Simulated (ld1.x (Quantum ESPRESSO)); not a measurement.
**Transferability test, TM potential for At (Z = 85)**

astatine, norm-conserving Troullier–Martins (Kleinman–Bylander form), made with ld1.x (Quantum ESPRESSO) 7.5 (PBEsol, scalar-relativistic). Core [Xe] 4f14 5d10, reference 6s1 6p6. Waves: 6p (bound): rc 1.80 bohr; 6s (bound): rc 1.40 bohr. Local part: the s channel. Core correction: none.

Energies are relative to the spin-unpolarised reference configuration 6s1 6p6; without spin polarisation the order of configurations can differ from experiment.

| valence configuration | charge | ΔE all-electron (eV) | error AE − PS (meV) |
| --- | --- | --- | --- |
| 6s2 6p3 | +2 | 16.371 | -0.1 |
| 6s2 6p4.5 | +0.5 | -8.623 | +19 |
| 6s2 6p2 | +3 | 44.067 | -23 |
| 6s2 6p1 | +4 | 81.251 | -36 |
| 6s2 6p5.3 | -0.3 | -14.587 | +22 |

Q: What are ΔE and the potential's error for 6s2 6p4?

A: ΔE = -2.385 eV all-electron; the error (AE − PS) is +15 meV.

Q: What are ΔE and the potential's error for 6s2 6p5?

A: ΔE = -12.905 eV all-electron; the error (AE − PS) is +22 meV.

ld1.x printed “convergence not achieved” for 7 of the counted tests; their residual had stalled under 1e-8, short of the target of 1e-14.

Time and hardware: the calculation behind this took 4.4 s of wall time on one thread (processor not recorded).
